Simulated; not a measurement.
Consider the ligand exchange at a Ge–C bond: `F[C@H]1C[C@@H]1[GeH3]` + `OCBCl` → `ClBC[O][GeH3]` + `FC1CC1`.

Calculated with an electronic-structure code (gas phase, PBE0-D4/def2-TZVP geometries, no zero-point term in ΔE). CCSD(T)/CBS adds triple-zeta CCSD(T) − MP2 to the extrapolated MP2 energy (def2 sets, frozen cores). DFT in def2-TZVPP. For Ge outer-core shells are correlated without core-valence functions, which leaves a few kJ/mol of doubt a bond. Scalar relativity is left out up to krypton. Each species was taken in one conformer, which may not be the lowest.

```csv
species,ωB97M-V energy (Eh)
`F[C@H]1C[C@@H]1[GeH3]`,-2295.20813
`OCBCl`,-600.79844
`ClBC[O][GeH3]`,-2678.88489
`FC1CC1`,-217.13165
```

Task: Work out ΔE.

Result: ΔE = (-2678.88489) + (-217.13165) − (-2295.20813) − (-600.79844) = -0.00997 Eh = -6.3 kcal/mol. CCSD(T)/CBS gives -5.3 kcal/mol.

Largest T1 diagnostic among the species: 0.012.

In def2-TZVPP, CCSD(T) changes the Hartree–Fock value by +4.6 kcal/mol (the triples alone add +0.4 kcal/mol) and MP2 changes it by +4.9 kcal/mol.

Wall-clock times of runs on species here (8 to 12 atoms): PBE0-D4/def2-TZVPP single point (4 runs), 2.6 to 3.8 s each; CCSD(T)/def2-TZVPP single point (4 runs), 25 s to 5.5 min each. They ran on 2 to 4 threads of Arm Neoverse V1 or Intel Xeon at 2.6 GHz (where recorded). Some hosts were shared with other jobs. The program was a development build.
